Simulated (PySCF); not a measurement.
Job file and geometry (Å, from GFN2-xTB) of an NMR shielding run on C4H8Al2Cl2O2, PySCF, GIAO PBE0/pcSseg-1 NMR shielding, non-relativistic, gas phase; density fitting, a coarse starting grid and PySCF grid level 2 are the driver's defaults:

```
$ OMP_NUM_THREADS=1 python probes_run.py task.json out

{"job": {"kind": "nmr", "xc": "PBE0", "basis": "pcSseg-1"}, "charge": 0, "multiplicity": 1}
O     -2.950373    -2.068261     0.310623
C     -2.043414    -1.334744     0.086740
C     -1.923788     0.098179     0.598175
C     -1.893170     0.961546    -0.595213
O     -0.870817     1.071773    -1.256548
C     -0.528061     0.174038     1.246742
Al     0.730755     0.792669    -0.259472
Cl     1.658783    -0.449329    -1.809878
Al     3.520516    -0.614086    -0.666114
Cl     2.664651     0.493143     0.944184
H     -1.142189    -1.622200    -0.494487
H     -2.775918     0.319633     1.245312
H     -2.803385     1.485735    -0.907764
H     -0.553769     1.025359     1.941833
H     -0.376239    -0.705444     1.882031
H      1.012124     2.294496    -0.556462
H      3.666445    -2.107212    -0.300499
H      4.599090     0.191022    -1.420860
```

Question: Write the output of this run.

Answer: 
```
coarse grid: 17976 points
cycle   1  E = -1711.8099529697  dE =  1.627e+00  |g| = 1.015e+00  |ddm| = 3.954e+00
cycle   2  E = -1711.1299634239  dE =  6.800e-01  |g| = 2.137e+00  |ddm| = 2.360e+00
cycle   3  E = -1712.0102750608  dE = -8.803e-01  |g| = 2.201e-01  |ddm| = 1.779e+00
cycle   4  E = -1712.0188759828  dE = -8.601e-03  |g| = 1.170e-01  |ddm| = 2.812e-01
cycle   5  E = -1712.0214139853  dE = -2.538e-03  |g| = 4.000e-02  |ddm| = 1.034e-01
cycle   6  E = -1712.0216966941  dE = -2.827e-04  |g| = 1.122e-02  |ddm| = 3.302e-02
cycle   7  E = -1712.0217213212  dE = -2.463e-05  |g| = 3.088e-03  |ddm| = 1.002e-02
cycle   8  E = -1712.0217232834  dE = -1.962e-06  |g| = 7.327e-04  |ddm| = 3.300e-03
final grid: 157496 points
cycle   9  E = -1712.0981019277  dE = -2.183e-05  |g| = 1.462e-02  |ddm| = 2.863e-02
cycle  10  E = -1712.0979761687  dE =  1.258e-04  |g| = 2.951e-02  |ddm| = 2.838e-02
cycle  11  E = -1712.0981406586  dE = -1.645e-04  |g| = 1.646e-03  |ddm| = 1.994e-02
cycle  12  E = -1712.0981410718  dE = -4.132e-07  |g| = 5.700e-04  |ddm| = 1.586e-03
cycle  13  E = -1712.0981411361  dE = -6.430e-08  |g| = 1.837e-04  |ddm| = 5.057e-04
cycle  14  E = -1712.0981411419  dE = -5.790e-09  |g| = 5.600e-05  |ddm| = 1.674e-04
cycle  15  E = -1712.0981411425  dE = -6.098e-10  |g| = 1.216e-05  |ddm| = 5.259e-05
converged SCF energy = -1712.0981411425

GIAO shielding tensors (ppm)
atom      isotropic    diamagn.    paramagn.     s11        s22        s33       span
  0 O     -345.642     392.711    -738.353   -914.287   -425.081    302.442   1216.729
  1 C       -5.896     252.196    -258.092    -97.018     10.915     68.415    165.433
  2 C      112.038     258.334    -146.296     68.336    124.734    143.044     74.708
  3 C      -35.712     250.077    -285.788   -132.896    -74.996    100.757    233.653
  4 O     -216.046     398.870    -614.916   -640.638   -369.527    362.027   1002.665
  5 C      170.420     251.863     -81.443    149.874    170.906    190.479     40.605
  6 Al     467.480     791.851    -324.371    361.347    492.931    548.163    186.816
  7 Cl     924.971    1151.150    -226.179    822.137    952.124   1000.652    178.515
  8 Al     418.286     794.738    -376.453    369.767    387.991    497.100    127.332
  9 Cl     896.514    1150.642    -254.128    796.807    891.111   1001.625    204.818
 10 H       22.774      29.311      -6.537     19.615     22.459     26.247      6.632
 11 H       27.307      32.366      -5.058     24.225     26.454     31.243      7.017
 12 H       22.103      28.098      -5.995     19.875     21.615     24.819      4.943
 13 H       30.832      31.493      -0.661     25.294     30.195     37.006     11.713
 14 H       30.728      32.003      -1.275     26.376     30.031     35.777      9.401
 15 H       27.279      28.874      -1.595     23.057     26.242     32.539      9.482
 16 H       27.206      28.378      -1.172     24.071     24.258     33.288      9.217
 17 H       27.152      27.666      -0.514     23.817     24.240     33.399      9.582
```

Size and cost of the density-fitted run: 238 basis functions, 2.1 min wall time on 1 thread of an Arm Neoverse N1, shared host; peak memory 1.1 GiB.
